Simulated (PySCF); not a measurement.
Compound: 4-(methylthio)benzonitrile, C₈H₇NS.
SMILES with atom numbers: `[CH3:1][S:2][c:3]1[cH:4][cH:5][c:6]([C:7]#[N:8])[cH:9][cH:10]1` (hydrogens: H11, H12, H13 on C1; H14 on C4; H15 on C5; H16 on C9; H17 on C10)

All values: PBE0/def2-SVPD (PySCF, non-relativistic), on one gas-phase PBE0-D3(BJ)/def2-SVP geometry that isn't relaxed in the solvent. The solvent is an IEF-PCM continuum (Bondi radii, 1.10 Å for H, scaled by 1.2), and excitations are vertical TDDFT with non-equilibrium linear response and a frozen core. Only the electrostatic response of the medium enters.

Gas-phase singlets (H = HOMO, L = LUMO):

| state | E (eV) | λ (nm) | f | leading configuration |
| --- | --- | --- | --- | --- |
| S1 | 4.506 | 275 | 0.288 | H→L 68% |
| S2 | 4.611 | 269 | 0.175 | H→L+1 61% |
| S3 | 5.430 | 228 | 0.000 | H→L+2 88% |
| S4 | 5.752 | 216 | 0.093 | H-1→L 69% |
| S5 | 5.984 | 207 | 0.002 | H→L+3 87% |

Question: What are the lowest 5 singlets in methanol (ε = 32.61)?

Answer: 
```
state  E (eV)  λ (nm)      f  leading configuration  change by rank (eV)
   S1   4.330     286  0.555                H→L 96%               -0.176
   S2   4.627     268  0.028              H→L+1 82%               +0.016
   S3   5.581     222  0.134              H-1→L 74%               +0.151
   S4   5.622     221  0.000              H→L+2 85%               -0.130
   S5   6.071     204  0.006              H→L+3 56%               +0.087
```

Question: Give the list for water (ε = 78.36), n² = 1.78.

Answer: 
```csv
state,E (eV),λ (nm),f,leading configuration,change by rank (eV)
S1,4.326,287,0.557,H→L 96%,-0.180
S2,4.629,268,0.028,H→L+1 82%,+0.018
S3,5.577,222,0.134,H-1→L 74%,+0.147
S4,5.627,220,0.000,H→L+2 84%,-0.125
S5,6.065,204,0.003,H→L+4 59%,+0.081
```

Question: The ground-state energy changes by -0.388 eV from gas to water. By how much does the total energy of gas-phase S4 change?

Answer: E(S4) = E(S0) + excitation energy, so it changes by -0.388 − 0.175 = -0.563 eV: it is lowered more than the ground state, which is what a red shift means. This is the vertical state, with the slow part of the continuum still set for S0.

Question: How do the frontier levels move from gas to water?

Answer: 
```csv
orbital,gas (eV),solvent (eV),change (eV),"Löwdin shares, gas","Löwdin shares, solvent"
LUMO+2,0.05,0.47,+0.42,"S2 46 %, C1 17 %, H13 8 %, H11 8 %","S2 39 %, N8 12 %, C1 10 %, C7 10 %"
LUMO+1,-1.02,-0.78,+0.24,"C9 20 %, C10 18 %, C4 18 %, C5 17 %","C9 20 %, C10 19 %, C4 18 %, C5 17 %"
LUMO,-1.60,-1.56,+0.04,"C3 18 %, C6 15 %, C5 12 %, N8 11 %","C3 18 %, C6 14 %, N8 13 %, C5 12 %"
HOMO,-6.66,-6.50,+0.16,"S2 42 %, C3 11 %, C6 10 %, C10 7 %","S2 44 %, C3 10 %, C6 10 %, C10 7 %"
HOMO-1,-8.15,-7.93,+0.22,"C9 22 %, C4 21 %, C10 20 %, C5 18 %","C9 22 %, C4 21 %, C10 19 %, C5 19 %"
HOMO-2,-8.63,-8.61,+0.02,"S2 21 %, N8 18 %, C3 12 %, C7 12 %","S2 20 %, C3 15 %, N8 14 %, C6 13 %"
HOMO-3,-9.55,-9.46,+0.09,"N8 45 %, C7 34 %, C6 6 %","S2 52 %, C1 14 %, C3 12 %, C4 5 %"
```

The HOMO–LUMO gap goes from 5.06 to 4.94 eV. Rows go by rank; for HOMO-3 and LUMO+2 the atom shares or the degeneracy differ between the runs, so the row needn't follow one orbital.

Conformer computed: `[CH3:1][S:2][c:3]1[cH:4][cH:5][c:6]([C:7]#[N:8])[cH:9][cH:10]1`: C1–S2–C3–C4 0°.

Time and hardware: 3 timed runs behind this (TDDFT PBE0/def2-SVPD; inputs of 17 atoms) needed 80 to 96 s of wall time each, on one thread (processor not recorded).
